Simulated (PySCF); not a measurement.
Someone meant to run PySCF with B3LYP/STO-3G on C₃H₇O (SMILES CC(C)=[OH+]), charge +1, singlet, at a GFN2-xTB geometry.

PySCF was given this input:
```python
from pyscf import gto, scf, dft

mol = gto.M(
    atom='''
O 
C  1 1.268982
C  2 1.460498 1 122.461555
C  2 1.459957 1 116.773647 3 179.586973
H  3 1.089747 2 113.283602 1 -20.820470
H  4 1.088922 2 111.543480 1 -20.055565
H  3 1.089415 5 110.397676 2 126.268689
H  3 1.096716 7 105.347270 5 -115.594307
H  4 1.088619 6 111.620213 2 126.310276
H  4 1.096298 9 106.028989 6 -116.024773
H  1 0.978543 2 117.881332 4 -178.455513
''',
    basis='sto-3g',
    charge=1,
    spin=0,
    verbose=4,
)

mf = dft.RKS(mol)
mf.xc = 'b3lyp'
mf.grids.level = 0
mf.kernel()
mf.analyze()
```

It wrote (shortened):

```
PySCF version 2.14.0

[INPUT] verbose = 4
[INPUT] num. atoms = 11
[INPUT] num. electrons = 32
[INPUT] charge = 1
[INPUT] spin (= nelec alpha-beta = 2S) = 0
[INPUT] symmetry False subgroup None
[INPUT] Mole.unit = angstrom
[INPUT] Symbol           X                Y                Z      unit          X                Y                Z       unit  Magmom
[...]
nuclear repulsion = 129.223835271819
number of shells = 19
number of NR pGTOs = 81
number of NR cGTOs = 27
basis = sto-3g
ecp = {}

******** <class 'pyscf.dft.rks.RKS'> ********
method = RKS
initial guess = minao
damping factor = 0
level_shift factor = 0
DIIS = <class 'pyscf.scf.diis.CDIIS'>
diis_start_cycle = 1
diis_space = 8
diis_damp = 0
SCF conv_tol = 1e-09
SCF conv_tol_grad = None
SCF max_cycles = 50
direct_scf = True
direct_scf_tol = 1e-13
XC library pyscf.dft.libxc version 7.1.2
    S. Lehtola, C. Steigemann, M. J. T. Oliveira, and M. A. L. Marques,  SoftwareX 7, 1–5 (2018)
XC functionals = b3lyp
    P. J. Stephens, F. J. Devlin, C. F. Chabalowski, and M. J. Frisch,  J. Phys. Chem. 98, 11623 (1994)
radial grids:
    Treutler-Ahlrichs [JCP 102, 346 (1995); DOI:10.1063/1.469408] (M4) radial grids

becke partition: Becke, JCP 88, 2547 (1988); DOI:10.1063/1.454033
pruning grids: <function nwchem_prune>
grids dens level: 0
symmetrized grids: False
atomic radii adjust function: <function treutler_atomic_radii_adjust>
small_rho_cutoff = 0
Set gradient conv threshold to 3.16228e-05
Initial guess from minao.
tot grids = 8688
init E= -191.808558963401
[...]
cycle= 1 E= -190.997759282068  delta_E= 0.811  |g|= 0.488  |ddm|= 3.89
[...]
cycle= 2 E= -190.84535676142  delta_E= 0.152  |g|= 0.923  |ddm|= 1.47
[...]
cycle= 3 E= -191.069112067107  delta_E= -0.224  |g|= 0.0933  |ddm|=    1
[...]
cycle= 4 E= -191.07212335394  delta_E= -0.00301  |g|= 0.0201  |ddm|= 0.161
[...]
cycle= 5 E= -191.072242530717  delta_E= -0.000119  |g|= 0.00261  |ddm|= 0.0241
[...]
cycle= 6 E= -191.072244818991  delta_E= -2.29e-06  |g|= 0.000546  |ddm|= 0.00393
[...]
cycle= 7 E= -191.072244915826  delta_E= -9.68e-08  |g|= 6.12e-05  |ddm|= 0.000819
[...]
cycle= 8 E= -191.072244917199  delta_E= -1.37e-09  |g|= 1.1e-05  |ddm|= 0.000105
[...]
cycle= 9 E= -191.072244917235  delta_E= -3.59e-11  |g|= 4.05e-06  |ddm|= 2e-05
[...]
Extra cycle  E= -191.072244917236  delta_E= -9.09e-13  |g|= 3.47e-06  |ddm|= 9.97e-06
converged SCF energy = -191.072244917236
**** SCF Summaries ****
Total Energy =                        -191.072244917236191
Nuclear Repulsion Energy =             129.223835271819183
One-electron Energy =                 -505.570333951217208
Two-electron Energy =                  185.274253762161806
Two-electron Coulomb Energy =          212.358621793122580
DFT Exchange-Correlation Energy =      -27.084368030960782
HOMO-LUMO gap [eV] =                     8.062119251912248
**** MO energy ****
[...]
 ** Mulliken pop on meta-lowdin orthogonal AOs  **
 ** Mulliken pop  **
[...]
 ** Mulliken atomic charges  **
charge of    0O =      0.03749
charge of    1C =      0.30193
charge of    2C =     -0.17176
charge of    3C =     -0.16057
charge of    4H =      0.09982
charge of    5H =      0.11416
charge of    6H =      0.12209
charge of    7H =      0.13177
charge of    8H =      0.11715
charge of    9H =      0.13105
charge of   10H =      0.27687

WARN: System has nonzero charge 1; the dipole moment is origin-dependent.
Location of origin: [0. 0. 0.]

Dipole moment(X, Y, Z, Debye):  5.85360,  0.04692,  1.65866
```

**Question.** Diagnose this run.

**Answer.** grids.level = 0 is too coarse. The run ends without an error, but with the wrong result: -191.07224 Eh against -191.04803 Eh for the correct input (-15.20 kcal/mol). Signs: electrons on the grid 32.011 in place of 32.000. Mend: leave the default.
```diff
 mf.xc = 'b3lyp'
-mf.grids.level = 0
 mf.kernel()
```
